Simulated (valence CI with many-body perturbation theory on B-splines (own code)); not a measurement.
**Which ion has this spectrum?**

A relativistic CI+MBPT calculation for an atom or ion with 31 electrons gives these levels (eV):

| J | Parity | E | g |
| --- | --- | --- | --- |
| 1/2 | odd | 0.0 | 0.64 |
| 1/2 | even | 205.1 | 2.02 |
| 3/2 | odd | 866.3 | 1.32 |
| 3/2 | even | 1045.4 | 1.61 |
| 5/2 | even | 1061.2 | 1.32 |
| 3/2 | even | 1080.3 | 1.02 |
| 1/2 | even | 1083.5 | 1.30 |
| 3/2 | even | 1166.8 | 0.80 |
| 3/2 | odd | 1284.5 | 1.30 |
| 5/2 | even | 1321.7 | 1.19 |
| 3/2 | odd | 1330.3 | 0.51 |
| 5/2 | odd | 1345.9 | 1.01 |
| 1/2 | odd | 1368.7 | 0.42 |
| 3/2 | odd | 1373.7 | 1.23 |

The energies are calculated, and their last digits are not significant.

(1) Which is it?
A. Ds79+
B. Nh82+
C. Bh76+
D. Cn81+

Results:

(1) A. Ds79+, ground level (4s^2 4p1/2) J=1/2.

Run time: the run behind this needed 2 min of wall time on one thread of Arm Neoverse V1. The host was shared with other jobs, which can slow a run.
